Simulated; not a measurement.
The gradient vanishes at this geometry of Sn(OH)3.

```xyz
7

Sn     0.3026    -0.0495     0.0000
O     -1.5599    -0.6619     0.0000
H     -2.1666     0.0896     0.0001
O      1.0843    -1.9451    -0.0001
H      2.0517    -1.9172     0.0001
O     -0.2365     1.9435    -0.0001
H      0.5243     2.5404     0.0000
```
Charge 0, spin multiplicity 2.

**Question.** A frequency calculation with B3LYP (VWN5)-D3(BJ)/def2-TZVP with def2 ECPs, unrestricted as run follows. What does it show?

**Answer.** First-order saddle, 140i cm⁻¹. Modes (cm⁻¹): 140i, 125, 191, 307, 331, 448, 457, 465, 623, 756, 784, 861 (the lowest ones). The lowest imaginary mode moves mainly O4, O6, H7, H5. Stepping along it and relaxing lowers the energy by 0.58 eV: the bonds are kept (that point against this one: O–Sn 1.99 against 1.96/2.05/2.06 Å; sorted bond angles differing by up to 67°, as the planar T shape becomes a pyramid), and the point group is then C3 (minimum). The finite-difference Hessian keeps the D3 coordination weights fixed. At the final point <S²> = 0.76. Spin–orbit coupling is left out, which matters for heavy atoms.
